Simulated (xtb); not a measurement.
xtb input:

```bash
xtb mol.xyz --gfn 1 --sp --chrg 0 --uhf 0
```
mol.xyz:
```
3

Pb     0.13000773     0.11681250     0.36359047
F      0.92457549     1.43740443    -1.00083118
Cl    -1.11657722    -1.32442733    -1.22393751
```

Task: Predict the final energy.

Result: -11.09860 Eh (GFN1-xTB).
